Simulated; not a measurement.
Species: Mg+. Configuration: [Ne] 3p1 (not the ground configuration).

Method: Dirac Kohn-Sham, BLYP, spin-unpolarised, spherical densities, point nucleus; open shells are shared between the two j in proportion to 2j + 1; computed with a radial shooting solver on a logarithmic mesh with Libxc functionals.

Energy parts (eV):
part                      energy
total                  -5441.310
kinetic                 5450.027
electron-nucleus      -12939.980
Hartree                 2490.785
exchange-correlation    -442.143

Orbitals (lengths in bohr, moments of r in powers of bohr; r(max) is where P^2 peaks):
1s1/2: occ. 2; eigenvalue (eV) -1271.683; <r> 0.1306; r(max) 0.08505; small-component weight 1.79e-03
2s1/2: occ. 2; eigenvalue (eV) -90.4703; <r> 0.6967; r(max) 0.5462; small-component weight 2.31e-04
2p1/2: occ. 2; eigenvalue (eV) -57.5872; <r> 0.6853; r(max) 0.4759; small-component weight 2.09e-04
2p3/2: occ. 4; eigenvalue (eV) -57.2960; <r> 0.6876; r(max) 0.4775; small-component weight 2.08e-04
3p1/2: occ. 0.333333; eigenvalue (eV) -7.7512; <r> 3.401; r(max) 2.840; small-component weight 1.76e-05
3p3/2: occ. 0.666667; eigenvalue (eV) -7.7364; <r> 3.406; r(max) 2.845; small-component weight 1.76e-05

The highest occupied level is 3p3/2 at -7.736 eV. The density falls to 0.001 e/bohr^3 at r = 4.11 bohr. Summed over all electrons, <r^2> = 18.35 bohr^2, which gives a Langevin (diamagnetic) susceptibility term of -14.5 x 10^-6 cm^3/mol.

Cost: the calculation behind this took 0.06 s of wall time on one thread (processor not recorded).
